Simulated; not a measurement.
Gas-phase electronic energies from the program, PBE0-D4/def2-TZVP geometries. CCSD(T)/CBS adds triple-zeta CCSD(T) − MP2 to the extrapolated MP2 energy (def2 sets, frozen cores). This one scheme is used for every species. One conformer a species, not always the lowest.

Reaction (hydrogenolysis of the Si–B bond): `CB[Si](Cl)(Cl)Cl` + H₂ → `Cl[SiH](Cl)Cl` + `BC`

`CB[Si](Cl)(Cl)Cl`:

Z-matrix (Å, degrees):
```
C
B 1 1.542
H 1 1.091 2 115.9
H 1 1.091 2 114.8 3 131.4
H 1 1.107 2 102.5 3 -114.5
Si 2 2.009 1 122.9 3 23.6
H 2 1.198 1 121.5 3 -159.5
Cl 6 2.049 2 108.3 1 -116.1
Cl 6 2.049 2 113.5 1 3.5
Cl 6 2.047 2 111.1 1 124.7
```

H₂:

```xyz
2

H     0.346   -0.032   -0.136
H    -0.346    0.032    0.136
```

`Cl[SiH](Cl)Cl`:

```xyz
5

Cl    1.075   -0.166   -1.673
Si   -0.005   -0.102    0.045
Cl    0.885    1.164    1.358
Cl   -1.883    0.552   -0.361
H    -0.072   -1.448    0.631
```

`BC`:

Cartesian coordinates in Å:
```
B -0.318 -0.787 -0.228
C 0.214 0.628 0.105
H -1.411 -1.132 0.122
H 0.376 -1.592 -0.783
H -0.552 1.393 0.239
H 0.684 0.497 1.097
H 1.006 0.993 -0.551
```

```
           species  CCSD(T)/def2-TZVPP energy (Eh)
`CB[Si](Cl)(Cl)Cl`                     -1733.60739
                H₂                        -1.17233
   `Cl[SiH](Cl)Cl`                     -1668.99207
              `BC`                       -65.79756
```

Task: Work out ΔE.

Result: ΔE = (-1668.99207) + (-65.79756) − (-1733.60739) − (-1.17233) = -0.00991 Eh = -26.0 kJ/mol. CCSD(T)/CBS gives -24.3 kJ/mol.

Largest T1 diagnostic among the species: 0.010.

From BLYP to BHLYP (50 % exact exchange), in def2-TZVPP and without D4, ΔE moves by −11.7 kJ/mol. The D4 term adds +14.8 kJ/mol with B3LYP and +8.6 kJ/mol with PBE0; it sums over pairs of atoms, weighted by their polarisabilities, and B3LYP, whose exchange is more repulsive, gets the larger term.

B3LYP here is the variant with VWN-RPA as its local correlation; programs differ in this.

Wall-clock times of runs on species here (2 to 10 atoms): PBE0-D4/def2-TZVPP single point (4 runs), 0.05 to 4.6 s each; PBE0-D4/def2-TZVP relaxation (4 runs), 0.15 s to 1.7 min each; CCSD(T)/def2-TZVPP single point (4 runs), 0.1 s to 3.8 min each; PBE0-D4/def2-TZVP vibrational analysis (4 runs), 0.15 s to 3.3 min each. They ran on 2 to 4 threads of AMD EPYC 7B13 or Arm Neoverse V2 (where recorded). Some hosts were shared, so the times are rough. The program was a development build.
